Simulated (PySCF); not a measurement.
C3H6OSi, SMILES C#C[Si@@H](C)O. Atoms are numbered in the order given.

```xyz
11

C      2.4136     0.8291     0.5114
C      1.2763     0.3931     0.4126
Si    -0.4355    -0.2718     0.2544
C     -1.5909     1.0482    -0.3557
O     -0.4691    -1.5020    -0.8719
H      3.4139     1.2158     0.5985
H     -0.8301    -0.7698     1.6074
H     -1.2588     1.4234    -1.3362
H     -2.6112     0.6481    -0.4663
H     -1.6255     1.8965     0.3457
H      0.1667    -2.2159    -0.7455
```

Coordinates come from a r2SCAN-D4/def2-SVP optimisation. The structure was generated by enumeration; whether it is a known compound was not checked. One conformer was computed; it need not be the lowest.

Level of theory: PySCF with PBE/def2-TZVP.

ESP charges are fitted to the potential on shells at 1.4 to 2.0 van der Waals radii. Atomic charges (e):

```csv
atom,IAO,ESP fit,meta-Löwdin,Mulliken
C1,-0.19,-0.32,-0.16,-0.17
C2,-0.35,-0.24,-0.30,-0.13
Si3,1.14,0.83,0.98,0.41
C4,-0.75,-0.64,-0.61,-0.46
O5,-0.77,-0.66,-0.73,-0.48
H6,0.20,0.29,0.17,0.17
H7,-0.15,-0.18,-0.12,-0.06
H8,0.17,0.19,0.14,0.14
H9,0.17,0.17,0.14,0.14
H10,0.17,0.16,0.14,0.14
H11,0.37,0.40,0.35,0.31
```

Computed Mayer and Wiberg (Löwdin basis) orders of the bonds:
```
bond    Mayer  Wiberg
------  -----  ------
C1–C2    2.68    3.00
C2–Si3   0.98    1.13
Si3–C4   1.02    1.22
Si3–O5   1.23    1.66
C1–H6    0.99    0.92
Si3–H7   0.91    0.88
C4–H8    0.94    0.89
C4–H9    0.94    0.89
C4–H10   0.94    0.89
O5–H11   0.88    1.02
```
